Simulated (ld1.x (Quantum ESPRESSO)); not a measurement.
Transferability test, TM potential for Ag (Z = 47)

ld1.x (Quantum ESPRESSO) 7.5 input, shortened:

```
&input
   title='Ag', zed=47., rel=1, dft='PBE', iswitch=3,
   config='[Kr] 4d10 5s0.5 5p0'
 /
 &inputp
   pseudotype=2, tm=.true., lloc=1,
   nlcc=.true., rcore=0.45
 /
3
4S  1  0   2.00   0.00  0.90  0.90  0.0
4D  3  2  10.00   0.00  2.05  2.05  0.0
4P  2  1   6.00   0.00  1.55  1.55  0.0
 &test
   configts(1)='4s2 4p6 4d10 5s0.5 5p0'
 /
```

Occupied shells without a wave of their own: 5s. They enter only through the test configuration that unscreens the potential, and ld1.x also counts them in the model core charge.

Energies are relative to the spin-unpolarised reference configuration 4s2 4p6 4d10 5s0.5 5p0; without spin polarisation the order of configurations can differ from experiment.

ld1.x takes every shell without a wave as core, so the model core holds the 5s electrons as well and exchange and correlation see them twice. This cancels in the reference configuration, but the file is broken for other ones, and its errors say nothing about a proper core correction.

| valence configuration | charge | ΔE all-electron (eV) | error AE − PS (meV) |
| --- | --- | --- | --- |
| 4s2 4p6 4d10 5s1 5p0 | 0 | -3.017 | +101 |
| 4s2 4p6 4d10 5s0 5p0 | +1 | 4.741 | -155 |
| 4s2 4p6 4d9 5s0 5p0 | +2 | 26.854 | -255 |
| 4s2 4p5 4d10 5s1 5p0 | +1 | 62.229 | +35 |
| 4s1 4p6 4d10 5s1 5p0 | +1 | 99.036 | +61 |
| 4s2 4p6 4d10 5s0 5p1 | 0 | 0.849 | -66 |
| 4s2 4p6 4d9 5s1 5p0 | +1 | 10.135 | +177 |

Levels in the configuration 4s2 4p6 4d10 5s0 5p0:

```
level  all-electron (eV)  pseudo (eV)
   4s           -103.276     -103.377
   4p            -66.824      -66.919
   4d            -15.639      -15.727
```

Timing: the run behind this took 1.7 s (wall time) on one thread (processor not recorded).
